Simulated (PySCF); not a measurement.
PySCF job for B(H)(Cl)2(MeCN) (C2H4BCl2N), SMILES CC#N.ClBCl (of its parts, which are bonded in the computed structure), neutral, multiplicity 1, PBE/pcSseg-1. Geometry: B3LYP-D3(BJ)/def2-SVP. The structure was generated by enumeration; whether it is a known compound was not checked.

```python
import numpy as np
from pyscf import gto, scf, dft
from pyscf.prop.nmr import rks as nmr

mol = gto.M(
    atom='''
    B     0.70452800    0.61177954   -0.00000000
    H     0.81393299    1.81592115    0.00000001
    Cl    1.32589243   -0.16728709   -1.55552659
    Cl    1.32589244   -0.16728709    1.55552659
    C    -3.39344078   -0.20442881   -0.00000000
    C    -1.97462150    0.09797079    0.00000000
    N    -0.84865789    0.32887341    0.00000000
    H    -3.64611156   -0.78983450    0.89709591
    H    -3.97571374    0.72924542    0.00000001
    H    -3.64611155   -0.78983451   -0.89709591
    ''',
    basis='pcSseg-1',
    charge=0,
    spin=0,
    max_memory=1600,
    verbose=3,
)
mf = dft.RKS(mol, xc='pbe')
mf.grids.level = 3
mf.conv_tol = 1e-10
mf.max_cycle = 100
mf.kernel()
n = nmr.NMR(mf)
n.verbose = 2
n.max_cycle_cphf = 60
sigma = n.kernel()
print('atom   isotropic/ppm   span/ppm')
for i, s in enumerate(sigma):
    w = np.linalg.eigvalsh((s + s.T) / 2)
    print(f'{mol.atom_symbol(i):2s}{i + 1:3d} {w.mean():14.3f} {w[2] - w[0]:11.3f}')
```

It prints:

```
converged SCF energy = -1078.05835836803
atom   isotropic/ppm   span/ppm
B   1        100.630      25.456
H   2         26.928       5.533
Cl  3        852.084     262.919
Cl  4        852.084     262.919
C   5        177.745      27.681
C   6         63.693     249.867
N   7         34.464     452.604
H   8         28.799      11.281
H   9         28.907      11.711
H  10         28.799      11.281
```

The run converged.

Cost: around 40 core-seconds (rough).
